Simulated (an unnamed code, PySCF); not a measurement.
Reaction R1 + R2 → P1, each structure at its B3LYP-D3(BJ)/def2-TZVP stationary point, reached from a drawn start (curvature not checked).
R1, F4H2OSi (SMILES F[Si](F)(F)F.O) (charge 0, multiplicity 1, Z-matrix in Å and degrees):
```
Si
F 1 1.5652
F 1 1.5718 2 112.44
F 1 1.5718 2 112.37 3 127.42
F 1 1.5763 2 106.94 4 116.29
O 3 2.7977 1 74.79 2 64.95
H 6 0.9634 3 121.47 1 76.33
H 6 0.9634 7 105.85 4 -118.66
```
P1, F4H4O2Si (SMILES F[Si](F)(F)F.O.O) (charge 0, multiplicity 1):
```xyz
11

Si     0.05726     0.02760     0.83365
F      0.94565     0.99867     1.70488
F      0.99872    -0.87220    -0.03961
F     -0.99889     0.87389     0.04205
F     -0.69915    -0.88264     1.87798
O     -1.70703    -1.78281    -0.66335
H     -2.15771    -2.25147     0.04754
H     -2.35159    -1.15606    -1.00976
O      1.59223     1.73128    -1.00130
H      2.14210     2.23394    -0.39050
H      2.17850     1.07981    -1.40148
```
R2, H2O (SMILES O) (charge 0, multiplicity 1):
```xyz
3

O      0.000     0.000     0.390
H      0.000     0.765    -0.195
H      0.000    -0.765    -0.195
```

P less R. No zero-point or thermal terms. One arrangement of each flexible species, with no search for the lowest. No counterpoise correction.

Frozen-core correlation throughout. CBS(a, b) extrapolates the correlation energy as X⁻³ and adds the Hartree–Fock energy of set b.

The values were computed with the unnamed code; PySCF for the D3/D4 terms. Each number belongs to the level named beside it.

PBE/def2-TZVPPD gives -87.6 meV for the reaction energy.

How do the other levels lie against it? Give each less PBE: PBE-D3(BJ)/def2-TZVPPD, r2SCAN/def2-TZVPPD, B3LYP/def2-TZVPPD, wB97M-V/def2-TZVPPD, B2PLYP/def2-TZVPPD, MP2/CBS(aug-cc-pV(T+d)Z, aug-cc-pV(Q+d)Z), MP2/CBS(aug-cc-pV(T+d)Z, aug-cc-pV(Q+d)Z) + ΔCCSD(T)/aug-cc-pV(D+d)Z.

PBE-D3(BJ)/def2-TZVPPD -45.1; r2SCAN/def2-TZVPPD -65.6; B3LYP/def2-TZVPPD 25.6; wB97M-V/def2-TZVPPD -63.6; B2PLYP/def2-TZVPPD -8.2; MP2/CBS(aug-cc-pV(T+d)Z, aug-cc-pV(Q+d)Z) -35.9; MP2/CBS(aug-cc-pV(T+d)Z, aug-cc-pV(Q+d)Z) + ΔCCSD(T)/aug-cc-pV(D+d)Z -55.1 meV. 1 of 7 lie above PBE; the widest gap is to r2SCAN/def2-TZVPPD.
